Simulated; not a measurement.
The numbers below are computed, except where a source is named.
All-electron atom: the polonium ion Po11+ in [Xe] 4f14 5d5.

Code: a radial shooting solver on a logarithmic mesh with Libxc functionals. Model: Dirac Kohn-Sham, PBE, spin-unpolarised, spherical densities, point nucleus; open shells are shared between the two j in proportion to 2j + 1.

Energy parts (hartree):
total: -22212.2305
kinetic: 26115.2141
electron-nucleus: -55928.7395
Hartree: 8001.5828
exchange-correlation: -400.2879

Orbitals (lengths in bohr, moments of r in powers of bohr):
orbital,occ.,eigenvalue (hartree),<r^4>,<r>,small-component weight
1s1/2,2,-3428.905,3.131e-07,0.01553,1.03e-01
2s1/2,2,-623.9959,0.00004440,0.06464,2.40e-02
2p1/2,2,-599.9697,0.00002605,0.05291,2.40e-02
2p3/2,4,-509.6701,0.00004325,0.06208,2.10e-02
3s1/2,2,-156.6385,0.001596,0.1680,8.10e-03
3p1/2,2,-145.7969,0.001377,0.1587,8.04e-03
3p3/2,4,-125.5005,0.001998,0.1753,7.15e-03
3d3/2,4,-107.8512,0.001299,0.1521,7.04e-03
3d5/2,6,-103.5654,0.001450,0.1571,6.81e-03
4s1/2,2,-41.65914,0.03427,0.3695,2.82e-03
4p1/2,2,-36.92459,0.03585,0.3700,2.73e-03
4p3/2,4,-31.87889,0.05087,0.4047,2.38e-03
4d3/2,4,-24.20541,0.05712,0.4070,2.18e-03
4d5/2,6,-23.26217,0.06322,0.4179,2.10e-03
4f5/2,6,-13.27470,0.08405,0.4228,1.75e-03
4f7/2,8,-13.05231,0.08849,0.4285,1.71e-03
5s1/2,2,-12.85428,0.6835,0.7914,8.35e-04
5p1/2,2,-11.13555,0.8472,0.8306,7.57e-04
5p3/2,4,-10.03820,1.169,0.9020,6.62e-04
5d3/2,2,-7.47540,1.972,1.017,5.21e-04
5d5/2,3,-7.30514,2.146,1.039,5.03e-04
6s1/2,0,-5.73528,9.408,1.545,2.91e-04
6p1/2,0,-5.11255,12.25,1.648,2.63e-04
6p3/2,0,-4.78965,15.61,1.753,2.41e-04

The highest occupied level is 5d5/2 at -198.78 eV. For comparison, the ionisation energy in NIST's Atomic Spectra Database is 209 eV (theoretical). In exact Kohn-Sham theory the highest level is minus the ionisation energy; the functional's error, spin-orbit coupling or QED terms that a run lacks, the filling of open shells and the uncertainty of a tabulated value can all part the two.

Beside tabulated values, note that spin-unpolarised runs miss the spin-polarisation part of the exchange energy of open shells.

Timing: the calculation behind this took 0.24 s of wall time on one thread (processor not recorded).
